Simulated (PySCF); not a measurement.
A PySCF script (with the pyscf-properties extension) for the NMR shieldings of SMILES C(#N)c1ccc(B(F)F)o1, C5H2BF2NO, on a GFN2-xTB geometry:

```python
import basis_set_exchange as bse
import numpy as np
from pyscf import gto, dft
from pyscf.prop import nmr

atoms = """
N    -3.110047    2.187754    0.745197
C    -2.234595    1.490645    0.498594
C    -1.191817    0.603384    0.177736
C    -1.270970   -0.646820   -0.405241
C     0.050704   -1.097293   -0.502532
C     0.859855   -0.102987    0.023096
B     2.394653   -0.060103    0.168878
F     3.054632    0.952194    0.682834
F     3.138274   -1.072994   -0.229788
O     0.084051    0.925583    0.432545
H    -2.164521   -1.150509   -0.712735
H     0.390978   -2.029540   -0.904611
"""
names = dict.fromkeys(["N", "C", "B", "F", "O", "H"], "pcSseg-1")
basis = {el: gto.basis.parse(bse.get_basis(n, elements=[el], fmt="nwchem")) for el, n in names.items()}
mol = gto.M(atom=atoms, basis=basis, charge=0, verbose=0)
mf = dft.RKS(mol, xc="PBE0")
mf.grids.level = 2
mf.grids.alignment = dft.numint.BLKSIZE   # the property module wants whole blocks of grid points
mf.conv_tol = 1e-9
mf.kernel()

calc = nmr.RKS(mf)   # GIAO
C = mf.mo_coeff
Co = C[:, mf.mo_occ > 0]
resp = mf.gen_response(singlet=True, hermi=2)
def vind(x):   # induced exchange potential for any number of trial vectors
    d = np.einsum("pi,xij,qj->xpq", C, 2 * x.reshape(-1, C.shape[1], Co.shape[1]), Co, optimize=True)
    return np.einsum("xpq,pi,qj->xij", resp(d - d.transpose(0, 2, 1)), C, Co, optimize=True).ravel()
mo1, _ = nmr.rhf.solve_mo1(calc, with_cphf=vind)
sigma = calc.kernel(mo1)
for i, s in enumerate(sigma):   # ppm
    w = np.linalg.eigvalsh((s + s.T) / 2)
    print("%2d %-2s iso %8.1f  s11 %8.1f  s22 %8.1f  s33 %8.1f" % (i, mol.atom_pure_symbol(i), w.mean(), *w))
```

Task: What are the results?

Result: 
```
 0 N  iso    -67.4  s11   -241.5  s22   -179.1  s33    218.3
 1 C  iso     71.0  s11    -42.5  s22    -36.5  s33    292.0
 2 C  iso     46.9  s11    -28.0  s22     60.4  s33    108.3
 3 C  iso     55.0  s11    -35.4  s22     42.5  s33    157.9
 4 C  iso     47.8  s11    -50.1  s22     34.5  s33    159.0
 5 C  iso     31.1  s11    -40.2  s22     25.7  s33    107.7
 6 B  iso     81.2  s11     78.6  s22     82.2  s33     83.0
 7 F  iso    258.3  s11    102.7  s22    293.6  s33    378.6
 8 F  iso    264.4  s11    111.2  s22    311.8  s33    370.3
 9 O  iso      7.1  s11   -168.8  s22    -64.1  s33    254.2
10 H  iso     24.3  s11     22.3  s22     23.9  s33     26.6
11 H  iso     23.9  s11     21.9  s22     23.4  s33     26.5
```

These numbers come from an equivalent density-fitted implementation of the same equations, which agrees with the script to about 0.01 ppm for H and up to a few tenths of a ppm for heavy atoms, so last digits may differ.

Size and cost of the density-fitted run: 180 basis functions, 47 s wall time on 1 thread of an Arm Neoverse N1, shared host; peak memory 0.8 GiB.
